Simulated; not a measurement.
Neutral barium, 56 electrons, occupied as [Kr] 4d10 5s1 5p6 6s2 7s1 (not the ground configuration). Calculated with a radial shooting solver on a logarithmic mesh with Libxc functionals: scalar-relativistic Kohn-Sham, r2SCAN, spin-polarised, spherical densities, finite nucleus; open shells are filled with parallel spins first (spin-orbit coupling, left out, can overturn this in heavy ions); meta-GGA in the generalised Kohn-Sham scheme; Fermi nuclear charge, rms radius 4.8378 fm.

Local quantities along the radius. ELF = 1/(1 + alpha^2) is the electron localisation function; alpha = (tau - tau_W)/tau_unif compares the Pauli kinetic energy density with that of the uniform gas (summed over spins). tau is taken from the large components.

```
   r/bohr * ELF (the largest magnitude, 1, reaches the edge; | marks zero)
 0.001743 |                                                      *
 0.002062 |                                                      *
 0.002419 |                                                      *
 0.002862 |                                                      *
 0.003386 |                                                      *
 0.004005 |                                                      *
   0.0047 |                                                      *
  0.00556 |                                                      *
 0.006577 |                                                      *
 0.007718 |                                                      *
  0.00913 |                                                      *
   0.0108 |                                                     *
  0.01278 |                                                     *
  0.01499 |                                                    *
  0.01774 |                                                 *
  0.02098 |                                            *
  0.02482 |                                   *
  0.02912 |                         *
  0.03445 |                  *
  0.04075 |                 *
  0.04821 |                      *
  0.05657 |                               *
  0.06692 |                                      *
  0.07917 |                                        *
   0.0929 |                                      *
   0.1099 |                             *
     0.13 |                   *
   0.1538 |                  *
   0.1805 |                         *
   0.2135 |                                    *
   0.2525 |                                         *
   0.2987 |                                      *
   0.3506 |                        *
   0.4147 |          *
   0.4906 |                *
   0.5757 |                                  *
    0.681 |                                         *
   0.8056 |                                      *
   0.9529 |                          *
    1.118 |              *
    1.323 |               *
    1.565 |                            *
    1.851 |                                    *
    2.172 |                              *
     2.57 |              *
     3.04 |       *
    3.596 |                 *
     4.22 |                                    *
    4.992 |                         *
    5.905 |  *
    6.929 | *
    8.197 |                                            *
    9.697 |                                                   *
    11.47 |                                                      *
    13.46 |                                                      *
    15.92 |                                                      *
    18.84 |                                                      *
    22.28 |                                                      *
```

On this mesh the ELF has minima near r = 0.041, 0.15, 0.41, 1.1, 3.0, 6.9 bohr, which separate the shells, and maxima near 0.079 (0.75), 0.25 (0.76), 0.68 (0.77), 1.9 (0.67), 4.2 (0.68).

Timing: the run behind this took 0.5 s (wall time) on one thread (processor not recorded).
